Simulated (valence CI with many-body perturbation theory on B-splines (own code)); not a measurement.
Results of a calculation; reference values are marked as such.
## Ladder of approximations for Md67+

Method: configuration interaction combined with many-body perturbation theory (CI+MBPT): six valence electrons over a frozen Dirac-Fock core [Ar] 3d10, radial functions for each j: 9 s, 9 p, 8 d, 6 f, 3 g, 1 h, with the one-electron correlation potential Σ1 (screened to all orders), the two-electron term Σ2, the three-electron term Σ3, Breit, model QED; selected single and double excitations, second order for the rest, scaled by the run's own slope (own B-spline code, finite nucleus).

The last digits are not significant, and no measured levels were compared; by estimate large intervals hold to a few tenths of a per cent, small ones and those within an open d or f shell to about a per cent. Among the levels kept, up to 680 cm⁻¹ of a level comes from second order outside the variational space, and about a tenth of that is noise between levels of different J, which matters for small intervals.

Each rung adds one term. CI alone is the Dirac-Coulomb CI over the frozen core; QED comes last and gives the full result, which names the levels. Energies are above (4s^2 4p1/2^2 4p3/2^2) J=2 on the same rung, in × 10³ cm⁻¹.

Levels are named by their leading jj configuration (3d3/2^4 stands for four electrons in 3d with j = 3/2), which in mixed levels can hold well under half, so a name can repeat and another be missing.

```csv
Level,CI alone,+ Σ1,+ Σ2,+ Σ3,+ Breit,Full
(4s^2 4p1/2^2 4p3/2^2) J=0,112.16,112.17,110.99,110.59,112.07,112.07
(4s^2 4p1/2^2 4p3/2 4d3/2) J=2,2070.3,2067.1,2064.2,2064.6,2061.6,2052.2
(4s^2 4p1/2^2 4p3/2 4d3/2) J=0,2107.2,2104.0,2100.9,2101.3,2100.1,2090.7
(4s^2 4p1/2^2 4p3/2 4d3/2) J=1,2121.2,2118.0,2114.2,2114.4,2111.6,2102.2
(4s^2 4p1/2^2 4p3/2 4d3/2) J=3,2124.9,2121.7,2118.5,2118.7,2114.3,2105.0
(4s^2 4p1/2^2 4p3/2 4d5/2) J=4,2911.8,2910.4,2907.2,2907.7,2890.1,2882.5
(4s^2 4p1/2^2 4p3/2 4d5/2) J=2,2973.1,2971.7,2965.7,2966.0,2949.4,2941.8
(4s^2 4p1/2^2 4p3/2 4d5/2) J=3,3102.4,3101.0,3090.4,3090.1,3072.9,3065.3
(4s^2 4p1/2^2 4p3/2 4d5/2) J=1,3150.3,3148.9,3140.1,3139.5,3124.2,3116.6
(4s^2 4p1/2 4p3/2^3) J=1,4163.9,4169.1,4174.2,4174.3,4130.9,4132.0
(4s^2 4p1/2^2 4d3/2^2) J=2,4182.4,4176.0,4169.9,4170.6,4164.2,4145.5
(4s^2 4p1/2 4p3/2^3) J=2,4216.6,4221.7,4226.2,4226.1,4181.8,4182.7
(4s^2 4p1/2^2 4d3/2^2) J=0,4301.3,4294.8,4287.5,4287.8,4283.7,4264.9
(4s^2 4p1/2^2 4d3/2 4d5/2) J=3,5064.0,5059.6,5051.1,5051.7,5031.3,5014.8
(4s^2 4p1/2^2 4d3/2 4d5/2) J=4,5089.9,5085.8,5078.8,5079.3,5057.1,5041.6
(4s^2 4p1/2^2 4d3/2 4d5/2) J=2,5118.0,5113.5,5103.8,5104.2,5084.2,5067.6
(4s^2 4p1/2^2 4d3/2 4d5/2) J=1,5153.2,5148.7,5137.4,5137.8,5119.9,5102.9
(4s^2 4p1/2^2 4p3/2 4f5/2) J=3,5280.8,5278.5,5269.8,5267.3,5244.1,5233.9
(4s^2 4p1/2^2 4p3/2 4f5/2) J=2,5323.2,5321.0,5312.3,5309.4,5286.5,5276.5
```

(1) How does the ionisation energy move along the ladder, and which term matters most?

Answers

(1) CI alone 4896.5, + Σ1 4898.2, + Σ2 4899.0, + Σ3 4898.3, + Breit 4893.6, + QED 4892.7 eV. The largest step is Breit, -4.7 eV. NIST lists 4890 ± 40 eV (theoretical).

Timing: the run behind this took 13 min of wall time on one thread of Intel Xeon at 2.3 GHz. The host was shared, so the time is rough.
